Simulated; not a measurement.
Reaction: AsH3 (SMILES [AsH3]) + H+ → AsH4+ (SMILES [AsH4+])
Each species at its own B3LYP-D3(BJ)/def2-TZVP minimum.

Property: proton affinity (enthalpy at 298 K, B3LYP-D3(BJ) rigid-rotor harmonic-oscillator terms), positive where energy is released, in kcal/mol. UHF or UKS for unpaired electrons; spin-orbit terms are left out. Cores are frozen in correlated methods (noble-gas shells, and filled d and f shells in the p block). No relativity. CBS(X,Y): correlation extrapolated as X^-3, Hartree-Fock from the larger set (Q,5: extrapolated as (X+1)exp(-9√X)). A bracket is a step between two methods taken in the basis named. Double hybrids freeze cores in their MP2 part.

CCSD(T)/CBS(cc-pVQZ,cc-pV5Z) + [CCSDT(Q) - CCSD(T)]/cc-pVQZ + [CCSDTQ - CCSDT(Q)]/cc-pVDZ gives 181.6 kcal/mol.

### Question
How far off this value is PBE/def2-TZVPD, in which direction, and which of these levels come nearer: B3LYP/def2-TZVPD, wB97M-V/def2-TZVPD, B2PLYP/def2-TZVPD, CCSD(T)/CBS(cc-pVQZ,cc-pV5Z)?

### Answer
PBE gives 178.4 kcal/mol, 3.2 kcal/mol below it. Differences of the others: B3LYP/def2-TZVPD -1.9; wB97M-V/def2-TZVPD -4.2; B2PLYP/def2-TZVPD -1.2; CCSD(T)/CBS(cc-pVQZ,cc-pV5Z) 0.1 kcal/mol. Nearer than PBE: B3LYP/def2-TZVPD, B2PLYP/def2-TZVPD, CCSD(T)/CBS(cc-pVQZ,cc-pV5Z).
